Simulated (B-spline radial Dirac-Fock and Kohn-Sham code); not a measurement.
# Photoemission from Cf⁵⁺ at 3890 eV, detector at θ = 90°, φ = 0°

System: Cf⁵⁺ in the configuration [Rn] 5f7. These are calculated numbers from an atomic code on a B-spline grid; the model is Dirac-Hartree-Slater photoionisation with a Latter tail; cross sections with all multipoles, angular parameters from the dipole term and its interference with E2. Thresholds are orbital energies of the model. For linearly polarised light dσ/dΩ = σ/(4π) [1 + β P₂(cos θ) + (δ + γ cos²θ) sin θ cos φ], with θ from the polarisation vector and φ the angle between the beam and the projection of the electron momentum on the plane normal to the polarisation. The dipole factor is 1 + βP₂ and the non-dipole term is the rest of the bracket. Open shells are filled statistically over j.

Input file task.json (cfg lists n, l and occupation; rrms is the nuclear radius in fm):

```json
{"items": [{
  "Z": 98,
  "q": 5,
  "cfg": [[1, 0, 2], [2, 0, 2], [2, 1, 6], [3, 0, 2], [3, 1, 6], [3, 2, 10], [4, 0, 2], [4, 1, 6], [4, 2, 10], [4, 3, 14], [5, 0, 2], [5, 1, 6], [5, 2, 10], [5, 3, 7], [6, 0, 2], [6, 1, 6]],
  "A": 251,
  "rrms": 5.8435,
  "do": "xps",
  "hv": [56.9, 62.6, 156.0, 220.0, 270.0, 297.0, 300, 328.0, 400, 438.0, 454.0, 1000, 1253.6, 1486.9, 1500.0, 1750.0, 1890.0, 2630.0, 2680.0, 2984.4, 3240.0, 3690.0, 3800.0, 3890.0, 4000, 5650.0, 6000, 6870.0, 7160.0, 7400.0]
}]}
```

Launch: `python xray2_run.py task.json out`

```
subshell  threshold (eV)  σ (kb)     β      γ       δ  dipole factor  non-dipole term  dσ/dΩ (kb/sr)
      4s          1861.6    8.09  1.59   0.89  -0.001          0.203           -0.001          0.130
   4p1/2          1683.1    9.78  1.52   0.52  -0.007          0.239           -0.007          0.180
   4p3/2          1345.3    28.6  1.47   0.13  -0.002          0.263           -0.002          0.592
   4d3/2          1059.1    34.7  1.27  -0.05   0.029          0.366           +0.029           1.09
   4d5/2           998.0    47.8  1.36   0.00   0.025          0.322           +0.025           1.32
   4f5/2           619.7    23.3  1.08   0.54   0.143          0.460           +0.143           1.12
   4f7/2           602.8    28.7  1.06   0.58   0.143          0.471           +0.143           1.41
      5s           483.2    2.58  1.65   0.59  -0.004          0.175           -0.004         0.0350
   5p1/2           409.4    2.94  1.67   0.24  -0.017          0.164           -0.017         0.0343
   5p3/2           322.2    7.59  1.60   0.02  -0.004          0.202           -0.004          0.120
   5d3/2           212.4    7.27  1.39   0.02   0.032          0.307           +0.032          0.196
   5d5/2           199.1    9.87  1.42   0.08   0.027          0.288           +0.027          0.247
   5f5/2           76.70    1.49  1.11   0.60   0.134          0.446           +0.134         0.0689
   5f7/2           74.53    1.82  1.08   0.63   0.135          0.462           +0.135         0.0862
      6s           123.8   0.603  1.66   0.53  -0.005          0.168           -0.005        0.00785
   6p1/2           99.90   0.609  1.70   0.19  -0.017          0.151           -0.017        0.00651
   6p3/2           82.87    1.46  1.62   0.01  -0.003          0.191           -0.003         0.0218
```
